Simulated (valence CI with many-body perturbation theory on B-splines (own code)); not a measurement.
# Bk82+ in brief

Computed by configuration interaction combined with many-body perturbation theory (CI+MBPT): five valence electrons over a frozen Dirac-Fock core [Ne], a basis of 9 s, 9 p, 8 d, 6 f, 3 g, 1 h functions for each j, with the one-electron correlation potential Σ1, the two-electron term Σ2, the three-electron term Σ3, Breit, model QED; selected CI, second order for the rest, scaled by the run's own slope (own B-spline code, finite nucleus).

The last digits are not significant, and no measured levels were compared; by estimate large intervals hold to a few tenths of a per cent, small ones and those within an open d or f shell to about a per cent. Among the levels kept, up to 1200 cm⁻¹ of a level comes from second order outside the variational space, and about a tenth of that is noise between levels of different J, which matters for small intervals.

Levels are named by their leading jj configuration (3d3/2^4 stands for four electrons in 3d with j = 3/2), which in mixed levels can hold well under half, so a name can repeat and another be missing.

Rates and lifetimes use the calculated energies. Strong lines usually hold to 10 to 20 %, long lifetimes can be off by a factor of two.

(1) What is the ground level?

(2) How well does LS coupling describe the low levels?

(3) What is the ionisation energy?

(4) Among levels below 16890 × 10³ cm⁻¹, which E1 lines absorb most strongly from the ground level?

(5) Where does the other parity begin?

Answers

(1) (3s^2 3p1/2^2 3p3/2) J=3/2, composition 49 % 3s2 3p3 2P° + 28 % 3s2 3p3 2D° + 23 % 3s2 3p3 4S°, g = 1.316.

(2) Among the lowest 20 levels the leading LS term, summed over configurations, holds 51 % on average. For single configurations the figures are 48 % in LS and 91 % in jj coupling. Terms mix most in the J = 3/2 level at 13476 × 10³ cm⁻¹, where the leading one holds 28 %.

(3) 11548 eV; NIST lists 11550 ± 170 eV (theoretical).

(4) to (3s^2 3p1/2 3p3/2 3d3/2) J=3/2 at 0.7084 nm, f = 0.600; to (3s^2 3p1/2 3p3/2 3d3/2) J=5/2 at 0.7191 nm, f = 0.415; to (3s^2 3p1/2 3p3/2 3d3/2) J=1/2 at 0.7108 nm, f = 0.201.

(5) At (3s^2 3p1/2^2 3d3/2) J=3/2, 2635.2 × 10³ cm⁻¹.

Run time: the calculation behind this needed 29 s on one thread of Arm Neoverse V2. The host was shared with other jobs, which can slow a run.
